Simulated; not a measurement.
MoO(NMe2)3 (C6H18MoN3O). Total charge 0; doublet. Geometry r2SCAN-D4/def2-SVP.

Cartesian coordinates in Å:
```
Mo -0.456 0.717 -0.006
O -1.532 2.038 0.133
N 1.320 1.058 0.751
C 2.219 0.031 1.229
C 1.901 2.386 0.788
H 3.137 -0.032 0.609
H 1.728 -0.955 1.211
H 2.543 0.231 2.272
H 1.179 3.137 0.432
H 2.195 2.664 1.820
H 2.810 2.454 0.156
N -0.334 -0.009 -1.822
C 0.033 -1.371 -2.146
C -0.516 0.824 -2.994
H -0.736 -1.856 -2.783
H 0.142 -1.973 -1.230
H 0.992 -1.415 -2.701
H -0.812 1.844 -2.705
H 0.413 0.893 -3.597
H -1.308 0.418 -3.655
N -1.128 -0.785 1.053
C -2.233 -1.603 0.591
C -1.012 -0.794 2.500
H -2.098 -2.659 0.901
H -2.306 -1.577 -0.506
H -3.205 -1.261 1.005
H -0.168 -0.168 2.826
H -1.930 -0.414 2.993
H -0.840 -1.824 2.874
```

In the def2 sets Mo takes a core potential, while STO-3G treats all electrons; there is no spin–orbit coupling. Single mean-field runs in def2-TZVP are fitted with def2-universal-jkfit. At HF/STO-3G the charge 0 doublet is spin-contaminated (final ⟨S²⟩ up to 1.20, 0.75 for a pure state). No other spin state of charge 0 was run.

Problem. Estimate the α-spin orbital energies around the gap (eV) with HF/STO-3G, LDA (SPW92)/def2-TZVP, PBE-D4/def2-TZVP, r2SCAN-D4/def2-TZVP, PBE0-D4/def2-SVP.

Solution. 
```tsv
orbital	HF/STO-3G	LDA (SPW92)/def2-TZVP	PBE-D4/def2-TZVP	r2SCAN-D4/def2-TZVP	PBE0-D4/def2-SVP
HOMO−9	-11.81	-8.84	-8.76	-9.08	-10.25
HOMO−8	-11.62	-8.76	-8.65	-9.00	-10.18
HOMO−7	-11.07	-8.37	-8.22	-8.58	-9.80
HOMO−6	-10.45	-7.95	-7.82	-8.12	-9.24
HOMO−5	-10.08	-7.75	-7.58	-7.88	-9.02
HOMO−4	-9.43	-7.31	-7.18	-7.53	-8.75
HOMO−3	-7.69	-6.04	-5.88	-6.12	-7.12
HOMO−2	-6.99	-5.30	-5.19	-5.44	-6.46
HOMO−1	-6.10	-5.20	-5.05	-5.26	-6.20
HOMO	-5.80	-3.43	-3.44	-3.77	-4.96
LUMO	5.84	-1.73	-1.60	-1.58	-0.81
LUMO+1	7.37	-1.00	-0.76	-0.63	0.19
LUMO+2	7.43	-0.70	-0.54	-0.42	0.43
LUMO+3	9.01	-0.52	-0.31	-0.01	0.75
LUMO+4	12.67	-0.45	-0.23	0.24	0.82
LUMO+5	16.21	0.39	0.52	1.17	1.84
β HOMO	-6.77	-5.18	-5.03	-5.23	-6.14
β LUMO	7.22	-2.69	-2.35	-2.08	-1.28
```

Cost: 5 timed runs behind this (inputs of 29 atoms) took 4.2 to 11 s of wall time each (median 5.5 s), on one NVIDIA H100 GPU, with 2 threads of AMD EPYC 7R13. Among them: PBE-D4/def2-TZVP single point, 5.5 s; r2SCAN-D4/def2-TZVP single point, 8.5 s; PBE0-D4/def2-SVP single point, 11 s. Launch command: `dft run in.yaml --threads 2 --pin off --events-out ev --progress --plain --max-ram 32768MiB --backend cuda --devices 0, --max-vram 18GiB`. This isn't a like-for-like benchmark. The hosts and some GPUs were shared, so the times are rough. The program was a development build.
